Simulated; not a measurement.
`CC(=O)[SiH2][SiH3]` + NH₃ → `CC(=O)[SiH2]N` + SiH₄  (cleavage of the Si–Si bond)

Gas-phase electronic energies from the program, PBE0-D4/def2-TZVP geometries. CCSD(T)/CBS adds triple-zeta CCSD(T) − MP2 to the extrapolated MP2 energy (def2 sets, frozen cores). This one scheme is used for every species. Each species was taken in one conformer, which may not be the lowest.

| level | ΔE (kJ/mol) |
| --- | --- |
| CCSD/def2-TZVPP | -49.7 |
| CCSD(T)/def2-TZVPP | -46.4 |

Question: What does CCSD(T)/CBS give? (An estimate is asked.)

Answer: the program gave: -45.4 kJ/mol. The listed levels differ from it by -4.3, -1.0 kJ/mol.

Largest T1 diagnostic among the species: 0.015.

In def2-TZVPP, CCSD(T) changes the Hartree–Fock value by +21.7 kJ/mol (the triples alone add +3.3 kJ/mol) and MP2 changes it by +15.6 kJ/mol. The D4 term adds +3.5 kJ/mol with B3LYP and +2.2 kJ/mol with PBE0; it sums over pairs of atoms, weighted by their polarisabilities, and B3LYP, whose exchange is more repulsive, gets the larger term.

CCSD(T)/CBS has its own doubt, a few kJ/mol and more with outer-core shells, so smaller differences from it don't rank the levels.

B3LYP here is the variant with VWN-RPA as its local correlation; programs differ in this.

Wall-clock times of runs on species here (4 to 13 atoms): PBE0-D4/def2-TZVPP single point (4 runs), 0.45 to 3 s each; CCSD(T)/def2-TZVPP single point (4 runs), 1 s to 3.2 min each. They ran on 2 to 4 threads of AMD EPYC 7R13 or Arm Neoverse V2 (where recorded). Some hosts were shared, and the program was a development build.
